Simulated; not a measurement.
Consider the ligand exchange at a B–O bond: `BOC#N` + `BC(O)O` → `BOC(B)O` + `N#CO`.

Program: an electronic-structure code. Geometries: PBE0-D4/def2-TZVP. ΔE: electronic, gas phase. CCSD(T)/CBS is the MP2 limit (def2-TZVPP, def2-QZVPP) plus CCSD(T) − MP2 in def2-TZVPP, frozen cores. This one scheme is used for every species. Functionals use def2-TZVPP. One conformer a species, not always the lowest. Close contacts that the SMILES don't draw, and that count in the energies: O···B 1.66 Å in `BC(O)O`; B···O 1.72 Å in `BOC(B)O`.

```json
{"level": "revPBE-D4", "ΔE (kcal/mol)": "1.0"}
{"level": "r2SCAN-D4", "ΔE (kcal/mol)": "1.0"}
{"level": "r2SCAN0", "ΔE (kcal/mol)": "0.9"}
{"level": "BHLYP", "ΔE (kcal/mol)": "0.8"}
```

Question: What does CCSD(T)/CBS give? (An estimate is asked.)

Answer: Computed: +1.2 kcal/mol. The listed levels differ from it by -0.2, -0.2, -0.3, -0.4 kcal/mol.

Question: What do rigid-rotor, harmonic-oscillator terms from PBE0-D4/def2-TZVP frequencies (298.15 K, 1 bar) make of the CCSD(T)/CBS value? (Estimate.)

Answer: Computed: ΔZPE = -1.1 kcal/mol, ΔH = +0.6 kcal/mol, ΔS = 10 J/(mol·K), ΔG = -0.1 kcal/mol.

Largest T1 diagnostic among the species: 0.016.

Leaving LDA and LC-ωPBE aside and taking each functional with its dispersion term where it has one, the values, not all of them listed here, spread over 1.1 kcal/mol, from BHLYP-D4 to B2PLYP. LDA lies −1.2 kcal/mol from PBE without D4. The D4 term adds −0.8 kcal/mol with B3LYP and −0.5 kcal/mol with PBE0; it sums over pairs of atoms, weighted by their polarisabilities, and B3LYP, whose exchange is more repulsive, gets the larger term. From BLYP to BHLYP (50 % exact exchange), in def2-TZVPP and without D4, ΔE moves by −1.0 kcal/mol.

B3LYP here is the variant with VWN-RPA as its local correlation; programs differ in this.

CCSD(T)/CBS has its own doubt, a few kJ/mol and more with outer-core shells, so smaller differences from it don't rank the levels.

Wall times of runs on species here (4 to 11 atoms): revPBE-D4/def2-TZVPP single point (4 runs), 1.2 to 2.1 s each; LC-wPBE/def2-TZVPP single point (4 runs), 1.2 to 2.6 s each; PBE0-D4/def2-TZVPP single point (4 runs), 1.6 to 2.7 s each; MP2/def2-QZVPP single point (3 runs), 9 to 18 s each; PBE0-D4/def2-TZVP relaxation (4 runs), 15 to 94 s each; PBE0-D4/def2-TZVP vibrational analysis (4 runs), 22 s to 1.9 min each. They ran on 2 to 4 threads of AMD EPYC 7R13 or Arm Neoverse V1. The hosts were shared, and the program was a development build.
